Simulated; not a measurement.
A set of 12 reactions (ligand exchange), with CCSD(T)/CBS values in kJ/mol:

| reaction | ΔE |
| --- | --- |
| `CC(C)([SiH3])S` + `[BH2][AlH][OH]` → `[BH2][AlH][O][SiH3]` + `CC(C)S` | -120.2 |
| `C=N[SiH2][TeH]` + H₂S → `C=N[SiH2]S` + H₂Te | 11.8 |
| `[NH2][Al]([NH2])[SiH2][SiH3]` + CH₃OH → `C[O][Al]([NH2])[NH2]` + `[SiH3][SiH3]` | -108.2 |
| `C[SiH](Cl)N[SiH2]Cl` + `NC[SiH3]` → `[SiH3]CN[SiH2]Cl` + `C[SiH](N)Cl` | 3.0 |
| `CO[SiH]([SiH3])Cl` + `C=N` → `C=N[SiH]([SiH3])Cl` + CH₃OH | 52.7 |
| `C[CH](C)[Mg][Cl]` + NH₃ → `C[CH](C)[Mg][NH2]` + HCl | 150.6 |
| `C[O][SnH]([OH])[Cl]` + HCl → `[OH][SnH]([Cl])[Cl]` + CH₃OH | -62.6 |
| `CCB(S)Cl` + HCl → `CCB(Cl)Cl` + H₂S | -10.6 |
| `[SiH3][CH2][AlH][S][SiH3]` + NH₃ → `[NH2][AlH][CH2][SiH3]` + `[SiH3]S` | 33.1 |
| `C=[C]([SiH3])[GeH3]` + `C=C(F)S` → `C=C(F)S[SiH3]` + `C=[CH][GeH3]` | -54.0 |
| `Cl[SiH2]BBr` + `S[SiH2]Cl` → `Cl[SiH2]S[SiH2]Cl` + `BBr` | -83.3 |
| `C=N/C(F)=C/[SiH3]` + `BOCO` → `BOCO[SiH3]` + `C=NC(=C)F` | -78.1 |

Calculated with an electronic-structure code (gas phase, PBE0-D4/def2-TZVP geometries, no zero-point term in ΔE). CCSD(T)/CBS is the MP2 limit (def2-TZVPP, def2-QZVPP) plus CCSD(T) − MP2 in def2-TZVPP, frozen cores. This one scheme is used for every species. DFT in def2-TZVPP. def2 core potentials past Kr. For Br, Ge, Mg, Sn, Te outer-core shells are correlated without core-valence functions, which leaves a few kJ/mol of doubt a bond. Scalar relativity is left out up to krypton. Each species was taken in one conformer, which may not be the lowest.

(1) Give the mean, mean absolute and largest difference (level minus CCSD(T)/CBS, kJ/mol) for: PBE-D4, r2SCAN-D4, PBE0-D4, ωB97X-V, ωB97M-V, B2PLYP, PBE, r2SCAN, PBE0, HF/def2-TZVPP, MP2/def2-TZVPP, HF/def2-QZVPP, MP2/def2-QZVPP, SCS-MP2/def2-QZVPP. (Best estimate.)

The largest T1 diagnostic in the set is 0.014, for `C=N/C(F)=C/[SiH3]` (customary mark 0.02).

CCSD(T)/CBS is a level of theory with its own doubt, and the functionals carry their triple-zeta basis error, so these figures describe this set and don't rank the functionals.

Answers

(1) Computed: 
| level | mean | mean absolute | largest |
| --- | --- | --- | --- |
| PBE-D4 | 3.7 | 6.7 | 21.9 |
| r2SCAN-D4 | -0.6 | 2.7 | 5.3 |
| PBE0-D4 | 2.2 | 5.3 | 15.9 |
| ωB97X-V | -1.2 | 2.5 | -6.3 |
| ωB97M-V | -2.0 | 2.7 | -5.9 |
| B2PLYP | -3.5 | 4.4 | -10.8 |
| PBE | 2.0 | 7.1 | 20.1 |
| r2SCAN | -1.1 | 3.4 | -5.6 |
| PBE0 | 0.6 | 5.8 | 13.8 |
| HF/def2-TZVPP | -9.0 | 14.1 | -41.5 |
| MP2/def2-TZVPP | -1.2 | 2.0 | -8.6 |
| HF/def2-QZVPP | -9.5 | 14.7 | -43.7 |
| MP2/def2-QZVPP | -1.4 | 2.4 | -10.8 |
| SCS-MP2/def2-QZVPP | -3.0 | 3.2 | -11.8 |

Wall-clock times of runs on species here (2 to 15 atoms): PBE-D4/def2-TZVPP single point (42 runs), 0.2 to 5.5 s each on 2 to 4 threads, plus one NVIDIA H100 GPU for 2 of the runs; B97M-V/def2-TZVPP single point (32 runs), 0.55 to 18 s each on 2 to 4 threads; MP2/def2-QZVPP single point (33 runs), 3.1 to 50 s each on 2 to 4 threads, plus one NVIDIA H100 GPU for 4 of the runs; PBE0-D4/def2-TZVP vibrational analysis (31 runs), 1.5 s to 5.4 min each on 2 to 4 threads, plus one NVIDIA H100 GPU for one of the runs. They ran on various AMD EPYC, Arm Neoverse and Intel Xeon processors (where recorded). Some hosts and some GPUs were shared, and the program was a development build.
